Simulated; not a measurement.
Results of a calculation; reference values are marked as such.
All-electron atom: Am LXXXVI in [Ne]. Level of theory: scalar-relativistic Kohn-Sham, exchange-only LDA, spin-polarised, spherical densities, point nucleus (a radial shooting solver on a logarithmic mesh with Libxc functionals). Some entries of the table are withheld. Estimate them.

orbital  occ.  eigenvalue (eV)  <1/r> (bohr^-1)  <r> (bohr)
1s          2        -134603.0            130.7     0.01298
2s          2        -32301.72            31.20         (1)
2p          6        -28071.64              (2)     0.05042

Answer. 
(1) 2s <r> (bohr): 0.05385
(2) 2p <1/r> (bohr^-1): 25.53

The run behind this took 0.08 s (wall time) on one thread (processor not recorded).
